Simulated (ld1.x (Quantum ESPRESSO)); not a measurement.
Values are calculated unless marked as measured or tabulated.
# Pseudopotentials across the periodic table

Generated with ld1.x 7.5 (TM, RRKJ, ultrasoft, PAW), atompaw 4.2 or ONCVPSP 4.0.1. The cutoff is in Ry: for ld1.x and atompaw files where the sum of valence levels is converged to 10 mRy in a Bessel basis, for ONCV files where the hardest occupied wave has 1 mHa per electron of residual kinetic energy. The error is the largest all-electron minus pseudo excitation energy over each file’s own four to seven test configurations (ionisations up to +4, promotions, holes and added fractions of an electron), all of which were solved. The labels leave out finer settings (local radius, basis sizes, second energies), which also bear on the numbers. Spin-polarised tests are not counted. The rows are a selection from randomly drawn settings: files with unsolved tests, undetermined cutoffs or missed reference levels are left out.

A true bound ghost makes a file unfit for plane-wave use even where its test errors are small: the radial tests pick states by their node count and pass the ghost by.

```csv
element,potential,cutoff (Ry),largest error (meV),bound ghosts
He,"TM semilocal, LDA (PZ), scalar-relativistic, rc 0.75/0.80 (sp), local s, core correction no, reference 1s1.75",100,+9.3,none
Be,"TM semilocal, PBE, scalar-relativistic, rc 1.40/2.70 (sp), local p, core correction yes, reference 2s2 2p0",10,-33,none
N,"ultrasoft, PBE, scalar-relativistic, rc 0.95/2.40 (sp), local smoothed, core correction yes, reference 2s2 2p3",30,-68,none
N,"TM semilocal, PBEsol, non-relativistic, rc 0.75/2.00 (sp), local s, core correction no, reference 2s2 2p3",100,+2716,none
Al,"ultrasoft, PBE, scalar-relativistic, rc 2.40/1.80 (sp), local smoothed, core correction yes, reference 3s1 3p2",6,+9.3,none
P,"TM, LDA (PZ), scalar-relativistic, rc 1.05/1.20/1.10 (spd), local p, core correction no, reference 3s2 3p1",80,+294,none
Pb,"TM, Wu–Cohen, scalar-relativistic, rc 2.05/1.95/1.40 (spd), local p, core correction yes, reference 5d10 6s2 6p1.5",55,-135,s
Fr,"TM, PBE, scalar-relativistic, rc 3.75/3.40/4.20 (spd), local s, core correction yes, reference 6p6 6d0 7s0 7p0",6,-198,none
```

Problem. Fill in the row for Cl: TM, LDA (PZ), scalar-relativistic, rc 0.90/1.00/1.05 (spd), local d, core correction no, reference 3s2 3p3.5.

Solution. cutoff 140 Ry, largest error -47 meV, bound ghosts: s.

Timing: 9 timed runs behind this took 0.42 to 2.5 s of wall time each (median 1.2 s), on one thread (processor not recorded).
